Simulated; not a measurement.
Task: These are the eigenvalues of the occupied orbitals of an atom or ion with whole-number occupations (hartree). Method: scalar-relativistic Kohn-Sham, LB94 model potential, spin-polarised, spherical densities, finite nucleus; Fermi nuclear charge, rms radius of each element as measured or else 0.836 A^(1/3) + 0.57 fm; computed with a radial shooting solver on a logarithmic mesh with Libxc functionals.

orbital  eigenvalue
1s down   -6109.909
1s up     -6109.909
2s up     -1213.885
2s down   -1213.884
2p up     -946.7006
2p down   -946.7002
3s up     -321.9578
3s down   -321.9571
3p up     -250.0651
3p down   -250.0645
3d up     -201.0766
3d down   -201.0756
4s up     -90.59730
4s down   -90.59605
4p up     -67.34404
4p down   -67.34313
4d up     -48.69718
4d down   -48.69634
4f up     -30.57919
4f down   -30.57842
5s up     -23.71274
5s down   -23.71070
5p up     -16.04938
5p down   -16.04700
5d up      -9.47270
5d down    -9.47147
6s down    -5.71670
6s up      -5.70867
6p down    -3.79952
6p up      -3.78919
5f down    -3.45847
5f up      -3.45590
6d up      -2.24586

Which element is it, and in what charge state? The configuration may be excited. Open shells, if any, are filled with parallel spins first.

Result: Z = 106, seaborgium, charge +5: Sg5+ in [Rn] 5f14 6d1. The list shows which subshells hold electrons but not how many an open one holds; the 1s level, -6109.9 hartree, gives Z - s = 110.5 by -(Z - s)^2/2, which with screening and relativity narrows Z to a few neighbours, and the depths of the outer levels then fix element, charge and occupations together.

The calculation behind this took 0.47 s (wall time) on one thread (processor not recorded).
